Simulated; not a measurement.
Reaction (formal exchange of groups at a C–Si bond): `CC[Si](N)(N)Cl` + `CCOC(=O)CC` → `CCOC(=O)C(C)CC` + `N[SiH](N)Cl`

Calculated with an electronic-structure code (gas phase, PBE0-D4/def2-TZVP geometries, no zero-point term in ΔE). CCSD(T)/CBS is the MP2 limit (def2-TZVPP, def2-QZVPP) plus CCSD(T) − MP2 in def2-TZVPP, frozen cores. Functionals use def2-TZVPP. One conformer a species, not always the lowest.

| level | ΔE (kJ/mol) |
| --- | --- |
| r2SCAN-D4 | 41.4 |
| ωB97X-V | 36.7 |

(1) What does CCSD(T)/CBS give? (Best estimate.)

Largest T1 diagnostic among the species: 0.013.

Answers

(1) The calculation gave: +35.7 kJ/mol. The listed levels differ from it by 5.7, 1.0 kJ/mol.

CCSD(T)/CBS has its own doubt, a few kJ/mol and more with outer-core shells, so smaller differences from it don't rank the levels.

Wall time of a run on species here: PBE0-D4/def2-TZVP vibrational analysis, 2.4 min. It ran on 2 threads (processor not recorded). Development build of the program.
